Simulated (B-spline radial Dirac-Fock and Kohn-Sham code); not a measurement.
# How the binding energies of Br²⁺ add up

System: bromine as Br²⁺ in the configuration [Ar] 3d10 4s2 4p3, inside a Watson sphere of charge -2 and radius 2.2 Å (a model of the Madelung potential; inside it an electron's potential energy is raised by 13.1 eV); nuclear rms radius 4.1629 fm (A = 79).

Input file task.json (cfg lists n, l and occupation; rrms is the nuclear radius in fm):

```json
{"items": [{
  "Z": 35,
  "q": 2,
  "cfg": [[1, 0, 2], [2, 0, 2], [2, 1, 6], [3, 0, 2], [3, 1, 6], [3, 2, 10], [4, 0, 2], [4, 1, 3]],
  "A": 79,
  "rrms": 4.1629,
  "watson": [-2, 2.2],
  "do": ["binding"]
}]}
```

Launch: `python xray_run.py task.json out`

The computed values come from a radial B-spline solver: ΔSCF Dirac-Fock with Breit, self-energy and vacuum polarisation, finite nucleus, configuration average. Electron correlation is not included. Energies are counted from the vacuum level. Subshells whose hole state is unreliable or did not converge are left out.

All terms are in eV, carry their sign (relaxation lowers the binding energy) and add up to the binding energy; ⟨r⟩ is the mean radius of the orbital in the initial state.

```tsv
subshell	−ε (Koopmans)	relaxation	Gaunt	retardation	self-energy	vacuum polarisation	binding energy	⟨r⟩ (bohr)
K (1s)	13577.0	-51.33	-21.63	1.49	-10.95	1.12	13495.7	0.043
L1 (2s)	1837.8	-25.21	-1.59	0.06	-1.19	0.11	1810.0	0.189
L3 (2p3/2)	1601.3	-27.18	-2.10	0.36	0.03	-0.01	1572.4	0.167
M1 (3s)	288.6	-6.94	-0.16	0.00	-0.19	0.02	281.4	0.548
M3 (3p3/2)	214.0	-6.82	-0.20	0.04	0.01	0.00	207.1	0.565
M4 (3d3/2)	97.55	-6.98	-0.02	0.00	0.02	0.00	90.57	0.582
M5 (3d5/2)	96.39	-6.90	0.03	0.00	0.02	0.00	89.54	0.586
N1 (4s)	35.28	-0.66	-0.01	0.00	-0.02	0.00	34.59	1.615
N2,3 (4p)	20.52	-0.49	-0.02	0.00	0.00	0.00	20.02	1.879
```

For the deepest level, K (1s), the Breit terms make up -0.149 % of the binding energy, QED -0.073 % and orbital relaxation -0.380 %.
